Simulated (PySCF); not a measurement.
C$_{2}$H$_{10}$Al$_{2}$O$_{2}$, singlet, at a GFN2-xTB geometry (such geometries of metal compounds can be far from the true shape); DF-M062X/6-311G** run with PySCF.

Here is a job for PySCF.
```python
from pyscf import gto, scf, dft

mol = gto.Mole()
mol.atom = '''
    Al    1.351902   -0.253928   -0.030638
    Al   -1.351902    0.253928    0.030638
    O     0.225722    1.195368    0.052758
    C     0.489290    2.579659    0.209675
    H     1.433324    2.713717    0.741415
    H     0.558028    3.063339   -0.765964
    H    -0.317610    3.042595    0.781097
    H     2.086518   -0.407906    1.318008
    H     2.032573   -0.365784   -1.411360
    O    -0.225722   -1.195368   -0.052758
    C    -0.489290   -2.579659   -0.209675
    H    -1.433324   -2.713717   -0.741415
    H     0.317610   -3.042595   -0.781097
    H    -0.558028   -3.063339    0.765964
    H    -2.032573    0.365784    1.411360
    H    -2.086518    0.407906   -1.318008
'''
mol.basis = '6-311g**'
mol.charge = 0
mol.spin = 0
mol.verbose = 4
mol.build()

mf = dft.RKS(mol)
mf.xc = 'm062x'
mf.damp = 0.5
mf.diis_start_cycle = 5
mf = mf.density_fit(auxbasis='def2-universal-jkfit')
mf.kernel()
mf.analyze()
```

Question: Predict the main parts of the log of this PySCF run.

Answer: 
```
PySCF version 2.14.0

[INPUT] verbose = 4
[INPUT] num. atoms = 16
[INPUT] num. electrons = 64
[INPUT] charge = 0
[INPUT] spin (= nelec alpha-beta = 2S) = 0
[INPUT] symmetry False subgroup None
[INPUT] Mole.unit = angstrom
[INPUT] Symbol           X                Y                Z      unit          X                Y                Z       unit  Magmom
[...]
nuclear repulsion = 388.487475128967
number of shells = 96
number of NR pGTOs = 294
number of NR cGTOs = 184
basis = 6-311g**
ecp = {}

******** <class 'pyscf.df.df_jk.DFRKS'> ********
method = DFRKS
initial guess = minao
damping factor = 0.5
level_shift factor = 0
DIIS = <class 'pyscf.scf.diis.CDIIS'>
diis_start_cycle = 5
diis_space = 8
diis_damp = 0
SCF conv_tol = 1e-09
SCF conv_tol_grad = None
SCF max_cycles = 50
direct_scf = False
XC library pyscf.dft.libxc version 7.1.2
    S. Lehtola, C. Steigemann, M. J. T. Oliveira, and M. A. L. Marques,  SoftwareX 7, 1–5 (2018)
XC functionals = m062x
    Y. Zhao and D. G. Truhlar,  Theor. Chem. Acc. 120, 215 (2008)
    Y. Zhao and D. G. Truhlar,  Theor. Chem. Acc. 120, 215 (2008)
radial grids:
    Treutler-Ahlrichs [JCP 102, 346 (1995); DOI:10.1063/1.469408] (M4) radial grids

becke partition: Becke, JCP 88, 2547 (1988); DOI:10.1063/1.454033
pruning grids: <function nwchem_prune>
grids dens level: 3
symmetrized grids: False
atomic radii adjust function: <function treutler_atomic_radii_adjust>
small_rho_cutoff = 0
Set gradient conv threshold to 3.16228e-05
Initial guess from minao.
tot grids = 192840
******** <class 'pyscf.df.df.DF'> ********
auxbasis = def2-universal-jkfit
init E= -718.060675007834
[...]
cycle= 1 E= -717.495612485739  delta_E= 0.565  |g|= 0.728  |ddm|= 2.86
[...]
cycle= 2 E= -717.584697225057  delta_E= -0.0891  |g|= 0.184  |ddm|= 0.459
[...]
cycle= 3 E= -717.591333859171  delta_E= -0.00664  |g|= 0.072  |ddm|= 0.119
[...]
cycle= 4 E= -717.592686938717  delta_E= -0.00135  |g|= 0.0385  |ddm|= 0.0485
[...]
cycle= 5 E= -717.593287990878  delta_E= -0.000601  |g|= 0.00742  |ddm|= 0.0542
[...]
cycle= 6 E= -717.593303312578  delta_E= -1.53e-05  |g|= 0.00558  |ddm|= 0.0106
[...]
cycle= 7 E= -717.593307918798  delta_E= -4.61e-06  |g|= 0.00204  |ddm|= 0.00391
[...]
cycle= 8 E= -717.593308707592  delta_E= -7.89e-07  |g|= 0.000184  |ddm|= 0.00161
[...]
cycle= 9 E= -717.593308712463  delta_E= -4.87e-09  |g|= 1.82e-05  |ddm|= 0.000136
[...]
cycle= 10 E= -717.593308712558  delta_E= -9.48e-11  |g|= 3.34e-06  |ddm|= 3.12e-05
[...]
Extra cycle  E= -717.593308712561  delta_E= -3.64e-12  |g|= 2.26e-06  |ddm|= 5.52e-06
converged SCF energy = -717.593308712561
**** SCF Summaries ****
Total Energy =                        -717.593308712561452
Nuclear Repulsion Energy =             388.487475128967048
One-electron Energy =                -1764.100694103887008
Two-electron Energy =                  658.019910262358621
Two-electron Coulomb Energy =          727.229043977806555
DFT Exchange-Correlation Energy =      -69.209133715447905
HOMO-LUMO gap [eV] =                     8.910047838471177
**** MO energy ****
[...]
 ** Mulliken pop on meta-lowdin orthogonal AOs  **
 ** Mulliken pop  **
 ** Mulliken atomic charges  **
charge of    0Al =      0.69545
charge of    1Al =      0.69545
charge of    2O =     -0.61485
charge of    3C =     -0.08822
charge of    4H =      0.12029
charge of    5H =      0.12114
charge of    6H =      0.12032
charge of    7H =     -0.17707
charge of    8H =     -0.17707
charge of    9O =     -0.61485
charge of   10C =     -0.08822
charge of   11H =      0.12029
charge of   12H =      0.12032
charge of   13H =      0.12114
charge of   14H =     -0.17707
charge of   15H =     -0.17707
Dipole moment(X, Y, Z, Debye): -0.00000, -0.00000, -0.00000
```
